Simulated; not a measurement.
The numbers below are computed, except where a source is named.
Species: Hs II. Configuration: [Rn] 5f14 6d4.5 7s2 7p0.5 (fractional occupations, a model configuration). Code: a radial shooting solver on a logarithmic mesh with Libxc functionals. Model: Dirac Kohn-Sham, exchange-only PBE, spin-unpolarised, spherical densities, finite nucleus; open shells fill j = l - 1/2 first; Fermi nuclear charge, rms radius 5.97 fm (estimated from 0.836 A^(1/3) + 0.57 fm).

Normalised radial functions P(r) = r R(r) (large component), r in bohr:

r           7p3/2
0.002794   0.0043
0.003879   0.0073
0.005341   0.0121
0.007415   0.0196
0.01029    0.0303
0.01429    0.0433
0.01968    0.0549
0.02732    0.0579
0.03792    0.0399
0.05264   -0.0058
0.07249   -0.0605
0.1006    -0.0754
0.1397    -0.0038
0.1939     0.0963
0.2671     0.0741
0.3707    -0.0871
0.5146    -0.1442
0.7087     0.0422
0.9839     0.2411
1.366      0.1631
1.896     -0.1560
2.611     -0.4567
3.625     -0.5551
5.032     -0.4276
6.985     -0.2026
9.619     -0.0541
13.35     -0.0066

7p3/2 (empty): eigenvalue -6.452 eV, 5 radial nodes at r = 0.0509, 0.141, 0.315, 0.671, 1.64 bohr, <r> = 4.12 bohr, 90 % of the charge inside 6.06 bohr.

Run time: the run behind this took 0.34 s of wall time on one thread (processor not recorded).
